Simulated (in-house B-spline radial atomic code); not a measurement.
A calculation on the bohrium ion Bh⁹⁹⁺: its settings, and results tabulated from the run. Method: Dirac-Hartree-Fock, average of configuration, Fermi nucleus of rms radius 5.97332 fm. Calculated with an all-electron radial atomic-structure program (B-spline basis).

Command:
```bash
python run_scf.py task.json out
```
Settings (nuclear radius in fm, mass in u):
```
Z                107
configuration    [He] 2s2 2p4
hamiltonian      dirac
method           hf
spin_polarised   False
nucleus          fermi
rms_radius       5.97332
atomic_mass      270.13337
speed_of_light   137.035999084
```

Output (hartree, bohr):
```
 radial grid: 49 intervals, B-splines of order 8, outer radius 0.4012 bohr

 iter        energy (Eh)    residual
    1      -23364.724354    1.41e+01
    2      -23382.888454    1.43e-01
    3      -23382.892202    7.00e-02
    4      -23382.893108    3.43e-02
    5      -23382.893396    6.79e-04
    6      -23382.893397    2.78e-06
    7      -23382.893397    1.18e-08

 total energy                    -23382.89340
 kinetic                           35335.7808
 electron-nucleus                 -59477.4959
 electron-electron                   758.8217

 first-order corrections (not in the total)
   Gaunt                            41.7669
   retardation                      -2.9398
   frequency dependence             -1.0648
   self-energy                      62.2360
   Uehling                         -20.7559
   Wichmann-Kroll                    1.2701
   recoil                            0.0355

 orbital      occ     eigenvalue          <r>       <r^2>       <1/r>       r_max    small
 1s1/2      2.000     -6737.8718     0.010672 0.000164295     166.407    0.005941  1.84e-01
 2s1/2      2.000     -1684.7740     0.043111  0.00227379     44.6692     0.03736  4.61e-02
 2p1/2      1.333     -1659.9838    0.0338349  0.00148599     44.8631     0.02506  4.63e-02
 2p3/2      2.667     -1337.0507    0.0456624  0.00253448     27.9058     0.03579  3.69e-02
```


For the Dirac Hamiltonian the kinetic term is c α·p + (β - 1)c².

Cost: a run of the calculation behind this needed 0.42 s on one thread (processor not recorded).
